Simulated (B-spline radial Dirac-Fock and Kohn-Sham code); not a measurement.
## Neutral meitnerium: differential elastic cross section for electrons at 110 eV

Calculated with a radial atomic solver, using relativistic (Dirac) partial waves in the static field of the Dirac-Fock atom with Furness-McCarthy exchange, without polarisation or absorption potentials. Below a few hundred eV the neglected polarisation potential matters, most of all at small angles.

| θ (°) | dσ/dΩ (Å²/sr) | Sherman function |
| --- | --- | --- |
| 0 | 31.1 | 0.000 |
| 0.5 | 31.0 | 0.001 |
| 1 | 31.0 | 0.002 |
| 2 | 30.6 | 0.003 |
| 4 | 29.3 | 0.006 |
| 8 | 24.8 | 0.014 |
| 12 | 18.8 | 0.024 |
| 16 | 13.0 | 0.037 |
| 24 | 4.66 | 0.084 |
| 32 | 0.930 | 0.197 |
| 45 | 0.149 | -0.657 |
| 60 | 0.341 | -0.386 |
| 75 | 0.0203 | -0.472 |
| 90 | 0.0954 | 0.503 |
| 105 | 0.00869 | 0.132 |
| 120 | 0.272 | -0.146 |
| 135 | 0.363 | -0.046 |
| 150 | 0.00776 | 0.312 |
| 165 | 1.09 | -0.006 |
| 180 | 2.24 | 0.000 |

Q: What integrated cross sections go with this distribution?

A: The total elastic cross section is 10.9 Å², the first transport cross section 3.26 Å² and the second, weighted with (3/2) sin²θ, 2.84 Å². The mean deflection is ⟨1 − cos θ⟩ = 0.300, and 13 % of the collisions scatter beyond 90°.

On this grid of angles the cross section has minima near 45°, 75°, 105°, 150°, from interference among the few low partial waves with large phase shifts.
